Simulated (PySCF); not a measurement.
Level of theory: PySCF with PBE-D3(BJ)/def2-TZVP // PBE-D3(BJ)/def2-SVP. Gas-phase values, no solvent. One relaxed conformer stands for a flexible species; it need not be the lowest. 

Reference species: [Zn(CH3)(OCH3)] (neutral, multiplicity 1).

The mean distance from the central atom to its bonded neighbours comes out as 1.859 Å and the charge on the central atom (Mulliken) is 0.36 e. The HOMO–LUMO gap is 4.49 eV and the charge on the central atom (meta-Löwdin) comes out as 1.10 e.

After one change: the mean distance from the central atom to its bonded neighbours increases by 0.168 Å; the charge on the central atom (Mulliken) increases by 0.02 e; the HOMO–LUMO gap rises by 1.40 eV; the charge on the central atom (meta-Löwdin) falls by 0.03 e.

### Question
Which change was made? The new species is one of these.
A) [Zn(CH3)(F)]
B) [Zn(CH3)(OH)]
C) [Zn(CH3)(Br)]
D) [Zn(CH3)(Cl)]

### Answer
D, [Zn(CH3)(Cl)]
